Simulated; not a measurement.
The structure below was handed to an optimiser as a first guess. Cl2H4O2Si2, drawn as O[SiH2]O[SiH](Cl)Cl.

```xyz
10

Si     1.1140     0.0368    -0.3168
Cl    -3.1225     1.2115     1.0573
Cl    -1.9845    -1.9221     0.3593
Si    -1.6125     0.1244     0.0983
O     -0.0955     0.5413     0.7995
O      2.6638     0.3756     0.3373
H      1.0081    -1.4101    -0.5666
H      0.9648     0.7668    -1.5859
H     -1.6531     0.4580    -1.3361
H      2.7174    -0.1823     1.1538
```
Charge 0, spin multiplicity 1.

Problem. Describe the outcome of relaxing it with PBE0-D3(BJ)/def2-TZVP, restricted as run.

Solution. After 59 energy evaluations the energy has fallen by 18.2 kcal/mol and the intended bonds are there. The end point (C1): minimum.

Final geometry:
```xyz
10

Si     1.3356     0.0924    -0.6354
Cl    -1.9897     1.8088     1.0745
Cl    -1.5670    -1.4593     1.3802
Si    -1.6730     0.0864     0.0387
O     -0.3033     0.1636    -0.7992
O      1.7793    -0.0081     0.9332
H      1.7735    -1.0922    -1.4098
H      1.9100     1.3500    -1.1474
H     -2.8056    -0.1491    -0.8642
H      1.5401    -0.7927     1.4296
```

Another start of this set ends 2.50 kcal/mol lower at this level (O[Si@H](Cl)O[SiH2]Cl; C1). Bonds are judged by distance (1.2 times the sum of covalent radii, 1.32 for bridging hydrogen, 1.5 where pieces are held stiffly; atoms across a flat four-ring of two O, N, S or halogen bridges, and doubly bridged s-block atoms, are not joined).
